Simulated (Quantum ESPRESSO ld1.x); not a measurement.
Problem. U85+, 7 electrons, occupied as [He] 2s2 2p3. All-electron calculation, scalar-relativistic Kohn-Sham, LDA (Slater exchange, Perdew-Zunger correlation), spin-polarised, spherical densities, point nucleus; open shells are filled with parallel spins first. Program: ld1.x of Quantum ESPRESSO 7.5. Some entries of the table are withheld. Estimate them.

orbital,occ.,eigenvalue (eV),r(max) (bohr),<1/r> (bohr^-1)
1s up,1,-126437,0.0081,123.1
1s down,1,-126359,0.0081,123.2
2s up,1,(1),0.047,(2)
2s down,1,(3),0.048,(4)
2p up,3,-27497.6,0.040,(5)
2p down,0,-27357.8,0.040,(6)

Solution. 
(1) 2s up eigenvalue (eV): -31071.5
(2) 2s up <1/r> (bohr^-1): 29.80
(3) 2s down eigenvalue (eV): -30947.3
(4) 2s down <1/r> (bohr^-1): 29.73
(5) 2p up <1/r> (bohr^-1): 24.85
(6) 2p down <1/r> (bohr^-1): 24.81

Timing: the run behind this took 0.53 s of wall time on one thread (processor not recorded).
